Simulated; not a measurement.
The gradient vanishes at this geometry of PH5.

```xyz
6

P      0.0000     0.0000    -0.0651
H      0.0000     0.0000     1.3321
H      1.4313     0.0000    -0.3168
H      0.0000     1.4313    -0.3168
H     -1.4313     0.0000    -0.3168
H      0.0000    -1.4313    -0.3168
```
Charge 0, spin multiplicity 1.

Task: Minimum or saddle, according to r2SCAN0/def2-TZVP, restricted as run?

Result: First-order saddle, 311i cm⁻¹. Harmonic wavenumbers (cm⁻¹): 311i, 1014, 1014, 1076, 1368, 1368, 1621, 1937, 2122, 2122, 2257, 2556. The lowest imaginary mode moves mainly H4, H3, H6, H5. Stepping along it and relaxing lowers the energy by 1.65 kcal/mol: the bonds are kept, as the stereoisomer [H][P@TB12]([H])([H])([H])[H], in a shape that is trigonal bipyramidal (that point against this one: sorted bond angles differing by up to 40°), and the point group is then D3h (minimum).
